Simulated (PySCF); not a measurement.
PySCF input (BP86/def2-TZVPD):

```python
from pyscf import gto, scf, dft

mol = gto.M(
    atom='''
    Be   -0.40049805   -0.18242811    0.08419416
    H     1.01339414    0.07642723    0.21699993
    H     0.58859805    0.65328523   -0.55377658
    ''',
    basis='def2-tzvpd',
    charge=0,
    spin=2,
    verbose=4,
)

mf = dft.UKS(mol, xc='bp86').density_fit(auxbasis='def2-universal-jkfit')
mf.grids.level = 3
mf.conv_tol = 1e-9
mf.max_cycle = 100
mf.max_memory = 1500
mf.kernel()
if not mf.converged:
    mf = mf.newton()
    mf.kernel(mf.make_rdm1())
for _ in range(2):
    mo, _, stable, _ = mf.stability(return_status=True)
    if stable:
        break
    mf.kernel(mf.make_rdm1(mo, mf.mo_occ))
mf.analyze()
```

Output:

```
PySCF version 2.14.0

[INPUT] verbose = 4
[INPUT] num. atoms = 3
[INPUT] num. electrons = 6
[INPUT] charge = 0
[INPUT] spin (= nelec alpha-beta = 2S) = 2
[INPUT] symmetry False subgroup None
[INPUT] Mole.unit = angstrom
[INPUT] Symbol           X                Y                Z      unit          X                Y                Z       unit  Magmom
[INPUT]  1 Be    -0.400498050000  -0.182428110000   0.084194160000 AA   -0.756831627922  -0.344739165322   0.159103903688 Bohr   0.0
[INPUT]  2 H      1.013394140000   0.076427230000   0.216999930000 AA    1.915037380839   0.144426533159   0.410070436750 Bohr   0.0
[INPUT]  3 H      0.588598050000   0.653285230000  -0.553776580000 AA    1.112289111953   1.234530165923  -1.046486070398 Bohr   0.0

nuclear repulsion = 3.43559716533527
number of shells = 20
number of NR pGTOs = 53
number of NR cGTOs = 40
basis = def2-tzvpd
ecp = {}

******** <class 'pyscf.df.df_jk.DFUKS'> ********
method = DFUKS
initial guess = minao
damping factor = 0
level_shift factor = 0
DIIS = <class 'pyscf.scf.diis.CDIIS'>
diis_start_cycle = 1
diis_space = 8
diis_damp = 0
SCF conv_tol = 1e-09
SCF conv_tol_grad = None
SCF max_cycles = 100
direct_scf = False
number electrons alpha = 4  beta = 2
XC library pyscf.dft.libxc version 7.1.2
    S. Lehtola, C. Steigemann, M. J. T. Oliveira, and M. A. L. Marques,  SoftwareX 7, 1–5 (2018)
XC functionals = bp86
    A. D. Becke,  Phys. Rev. A 38, 3098 (1988)
    J. P. Perdew,  Phys. Rev. B 33, 8822 (1986)
    J. P. Perdew,  Phys. Rev. B 34, 7406–7406 (1986)
radial grids:
    Treutler-Ahlrichs [JCP 102, 346 (1995); DOI:10.1063/1.469408] (M4) radial grids

becke partition: Becke, JCP 88, 2547 (1988); DOI:10.1063/1.454033
pruning grids: <function nwchem_prune>
grids dens level: 3
symmetrized grids: False
atomic radii adjust function: <function treutler_atomic_radii_adjust>
small_rho_cutoff = 0
Set gradient conv threshold to 3.16228e-05
tot grids = 33344
init E= -15.7450446075399
  alpha nocc = 4  HOMO = -0.158501788546346  LUMO = -0.0893641374881575
  beta  nocc = 2  HOMO = -0.474635623809919  LUMO = -0.159866167531159

WARN: HOMO -0.158501788546346 >= LUMO -0.159866167531159

cycle= 1 E= -15.7845386368253  delta_E= -0.0395  |g|= 0.0408  |ddm|= 0.874
  alpha nocc = 4  HOMO = -0.177503317015225  LUMO = -0.0540724818603424
  beta  nocc = 2  HOMO = -0.436097634525434  LUMO = -0.111607189355939
  HOMO = -0.177503317015  LUMO = -0.111607189356  gap/eV = 1.79312
cycle= 2 E= -15.7859251475725  delta_E= -0.00139  |g|= 0.0114  |ddm|= 0.0912
  alpha nocc = 4  HOMO = -0.180279743754868  LUMO = -0.053798637495146
  beta  nocc = 2  HOMO = -0.444643976854302  LUMO = -0.113662120803461
  HOMO = -0.180279743755  LUMO = -0.113662120803  gap/eV = 1.81276
cycle= 3 E= -15.7860084271748  delta_E= -8.33e-05  |g|= 0.00489  |ddm|= 0.0225
  alpha nocc = 4  HOMO = -0.179039719407754  LUMO = -0.0532627571995139
  beta  nocc = 2  HOMO = -0.441120876657749  LUMO = -0.111429394800606
  HOMO = -0.179039719408  LUMO = -0.111429394801  gap/eV = 1.83977
cycle= 4 E= -15.7860340271958  delta_E= -2.56e-05  |g|= 0.00115  |ddm|= 0.00906
  alpha nocc = 4  HOMO = -0.178893558285771  LUMO = -0.0529973466806002
  beta  nocc = 2  HOMO = -0.44122363261683  LUMO = -0.111258779183039
  HOMO = -0.178893558286  LUMO = -0.111258779183  gap/eV = 1.84044
cycle= 5 E= -15.7860355535491  delta_E= -1.53e-06  |g|= 0.000134  |ddm|= 0.00236
  alpha nocc = 4  HOMO = -0.178988565978513  LUMO = -0.0530823352218484
  beta  nocc = 2  HOMO = -0.44135076900316  LUMO = -0.111350852276271
  HOMO = -0.178988565979  LUMO = -0.111350852276  gap/eV = 1.84052
cycle= 6 E= -15.7860355689555  delta_E= -1.54e-08  |g|= 1.38e-05  |ddm|= 0.000356
  alpha nocc = 4  HOMO = -0.178987421487764  LUMO = -0.0530816259701679
  beta  nocc = 2  HOMO = -0.441346049605461  LUMO = -0.111347793815469
  HOMO = -0.178987421488  LUMO = -0.111347793815  gap/eV = 1.84057
cycle= 7 E= -15.7860355691129  delta_E= -1.57e-10  |g|= 1.15e-06  |ddm|= 1.85e-05
  alpha nocc = 4  HOMO = -0.178986381712916  LUMO = -0.0530806584874473
  beta  nocc = 2  HOMO = -0.441344435639961  LUMO = -0.111346618149052
  HOMO = -0.178986381713  LUMO = -0.111346618149  gap/eV = 1.84057
Extra cycle  E= -15.7860355691143  delta_E= -1.37e-12  |g|= 5.02e-07  |ddm|= 2.86e-06
converged SCF energy = -15.7860355691143  <S^2> = 2.0008621  2S+1 = 3.0005747
uhf_internal: lowest eigs of H = [0.14027876 0.18915241 0.33497422]
<class 'pyscf.df.df_jk.DFUKS'> wavefunction is stable in the internal stability analysis
**** SCF Summaries ****
Total Energy =                         -15.786035569114301
Nuclear Repulsion Energy =               3.435597165335275
One-electron Energy =                  -26.853806934777403
Two-electron Energy =                    7.632174200327829
Two-electron Coulomb Energy =           11.145638522287413
DFT Exchange-Correlation Energy =       -3.513464321959584
HOMO-LUMO gap [eV] =                     1.840571716637843
**** MO energy ****
                             alpha | beta                alpha | beta
MO #1   energy= -3.89545743842606  | -3.88285631150129  occ= 1 | 1
MO #2   energy= -0.473686948035951 | -0.441344435639961 occ= 1 | 1
MO #3   energy= -0.181086363107666 | -0.111346618149052 occ= 1 | 0
MO #4   energy= -0.178986381712916 | -0.0852239789999043 occ= 1 | 0
MO #5   energy= -0.094262222986333 | -0.0530806584874473 occ= 0 | 0
MO #6   energy= 0.00419341213291347 | 0.0129790654286115 occ= 0 | 0
MO #7   energy= 0.0165825936464268 | 0.0397149457954979 occ= 0 | 0
MO #8   energy= 0.0306700307245125 | 0.0531597401566665 occ= 0 | 0
MO #9   energy= 0.0382134908847543 | 0.0559563133634355 occ= 0 | 0
MO #10  energy= 0.0423868284013944 | 0.0935172901182162 occ= 0 | 0
MO #11  energy= 0.0565432308061586 | 0.0992492751936663 occ= 0 | 0
MO #12  energy= 0.116989979838409  | 0.140471729604362  occ= 0 | 0
MO #13  energy= 0.152485635534443  | 0.175224661494979  occ= 0 | 0
MO #14  energy= 0.161728425082015  | 0.189554816240489  occ= 0 | 0
MO #15  energy= 0.17169606977502   | 0.195254064390038  occ= 0 | 0
MO #16  energy= 0.182709175147241  | 0.208385753992793  occ= 0 | 0
MO #17  energy= 0.242267202810855  | 0.281060190949758  occ= 0 | 0
MO #18  energy= 0.256742721728508  | 0.28790272321705   occ= 0 | 0
MO #19  energy= 0.300387282810587  | 0.356765202199546  occ= 0 | 0
MO #20  energy= 0.302467180011508  | 0.358185999779431  occ= 0 | 0
MO #21  energy= 0.328681167559228  | 0.373027607959798  occ= 0 | 0
MO #22  energy= 0.394949573250468  | 0.458570028602377  occ= 0 | 0
MO #23  energy= 0.40283494858503   | 0.469865838289165  occ= 0 | 0
MO #24  energy= 0.430082160496187  | 0.486896369486503  occ= 0 | 0
MO #25  energy= 0.483335964523471  | 0.506294113499479  occ= 0 | 0
MO #26  energy= 0.552744576402035  | 0.587280101674004  occ= 0 | 0
MO #27  energy= 0.557364441920002  | 0.618644475297737  occ= 0 | 0
MO #28  energy= 0.591617544628521  | 0.66997140073858   occ= 0 | 0
MO #29  energy= 1.3612112489223    | 1.39396550579526   occ= 0 | 0
MO #30  energy= 1.36315590646929   | 1.40930551263302   occ= 0 | 0
MO #31  energy= 1.67086207498058   | 1.71533924256582   occ= 0 | 0
MO #32  energy= 1.75848712957637   | 1.79295188408231   occ= 0 | 0
MO #33  energy= 1.85096094459735   | 1.90321798356123   occ= 0 | 0
MO #34  energy= 2.28362482459785   | 2.33598734715151   occ= 0 | 0
MO #35  energy= 2.67348469874538   | 2.7153772296418    occ= 0 | 0
MO #36  energy= 2.7134507479691    | 2.76216968770883   occ= 0 | 0
MO #37  energy= 5.08733381752001   | 5.09958058202658   occ= 0 | 0
MO #38  energy= 5.29460714942655   | 5.32181597518634   occ= 0 | 0
MO #39  energy= 5.59873229556616   | 5.6214450197899    occ= 0 | 0
MO #40  energy= 7.14490452061604   | 7.16880961076931   occ= 0 | 0

To work with the spin densities directly, `use mulliken_meta_spin()` only printing them here.

 ** Mulliken spin pop alpha/beta on meta-lowdin orthogonal AOs **
 ** Mulliken Spin Density (per AO)  **
spin_pop of  0 Be 1s        0.00004
spin_pop of  0 Be 2s        0.82428
spin_pop of  0 Be 3s        0.00581
spin_pop of  0 Be 4s        0.00008
spin_pop of  0 Be 5s        0.00018
spin_pop of  0 Be 2px       0.08221
spin_pop of  0 Be 2py       0.08247
spin_pop of  0 Be 2pz       0.13346
spin_pop of  0 Be 3px       0.00064
spin_pop of  0 Be 3py       0.00055
spin_pop of  0 Be 3pz       0.00087
spin_pop of  0 Be 4px       0.00069
spin_pop of  0 Be 4py       0.00024
spin_pop of  0 Be 4pz       0.00022
spin_pop of  0 Be 5px       0.00232
spin_pop of  0 Be 5py       0.00121
spin_pop of  0 Be 5pz       0.00154
spin_pop of  0 Be 3dxy      0.00314
spin_pop of  0 Be 3dyz      0.00171
spin_pop of  0 Be 3dz^2     0.00151
spin_pop of  0 Be 3dxz      0.00108
spin_pop of  0 Be 3dx2-y2    0.00384
spin_pop of  1 H 1s        0.35546
spin_pop of  1 H 2s        0.01418
spin_pop of  1 H 3s        0.01319
spin_pop of  1 H 2px       0.00464
spin_pop of  1 H 2py       0.00711
spin_pop of  1 H 2pz       0.00576
spin_pop of  1 H 3px       0.00096
spin_pop of  1 H 3py       0.01019
spin_pop of  1 H 3pz       0.01447
spin_pop of  2 H 1s        0.35546
spin_pop of  2 H 2s        0.01418
spin_pop of  2 H 3s        0.01319
spin_pop of  2 H 2px       0.01561
spin_pop of  2 H 2py       0.00033
spin_pop of  2 H 2pz       0.00158
spin_pop of  2 H 3px       0.00987
spin_pop of  2 H 3py       0.00468
spin_pop of  2 H 3pz       0.01107
 ** Mulliken Spin Density (per atom)  **
spin density of  0 Be =      1.14807
spin density of  1 H =      0.42596
spin density of  2 H =      0.42597
 ** Mulliken pop alpha/beta on meta-lowdin orthogonal AOs **
 ** Mulliken pop       alpha | beta **
pop of  0 Be 1s        0.99990 | 0.99986
pop of  0 Be 2s        0.93176 | 0.10748
pop of  0 Be 3s        0.00983 | 0.00403
pop of  0 Be 4s        0.00013 | 0.00005
pop of  0 Be 5s        0.00034 | 0.00016
pop of  0 Be 2px       0.08998 | 0.00777
pop of  0 Be 2py       0.08408 | 0.00161
pop of  0 Be 2pz       0.13380 | 0.00034
pop of  0 Be 3px       0.00596 | 0.00532
pop of  0 Be 3py       0.00166 | 0.00110
pop of  0 Be 3pz       0.00110 | 0.00024
pop of  0 Be 4px       0.00073 | 0.00004
pop of  0 Be 4py       0.00025 | 0.00001
pop of  0 Be 4pz       0.00022 | 0.00000
pop of  0 Be 5px       0.00401 | 0.00169
pop of  0 Be 5py       0.00156 | 0.00035
pop of  0 Be 5pz       0.00162 | 0.00007
pop of  0 Be 3dxy      0.00315 | 0.00000
pop of  0 Be 3dyz      0.00193 | 0.00022
pop of  0 Be 3dz^2     0.00151 | 0.00000
pop of  0 Be 3dxz      0.00111 | 0.00004
pop of  0 Be 3dx2-y2    0.00386 | 0.00002
pop of  1 H 1s        0.78466 | 0.42920
pop of  1 H 2s        0.01507 | 0.00089
pop of  1 H 3s        0.01328 | 0.00008
pop of  1 H 2px       0.00869 | 0.00404
pop of  1 H 2py       0.00711 | 0.00000
pop of  1 H 2pz       0.00612 | 0.00036
pop of  1 H 3px       0.00103 | 0.00008
pop of  1 H 3py       0.01023 | 0.00004
pop of  1 H 3pz       0.01456 | 0.00010
pop of  2 H 1s        0.78466 | 0.42920
pop of  2 H 2s        0.01507 | 0.00089
pop of  2 H 3s        0.01328 | 0.00008
pop of  2 H 2px       0.01660 | 0.00100
pop of  2 H 2py       0.00222 | 0.00188
pop of  2 H 2pz       0.00310 | 0.00152
pop of  2 H 3px       0.00988 | 0.00001
pop of  2 H 3py       0.00476 | 0.00009
pop of  2 H 3pz       0.01119 | 0.00012
In total             4.00000 | 2.00000
 ** Mulliken atomic charges   ( Nelec_alpha | Nelec_beta ) **
charge of  0Be =      0.59110  (     2.27849      1.13042 )
charge of  1H =     -0.29555  (     0.86076      0.43479 )
charge of  2H =     -0.29555  (     0.86076      0.43479 )
Dipole moment(X, Y, Z, Debye):  0.86785,  0.39530, -0.18245
```
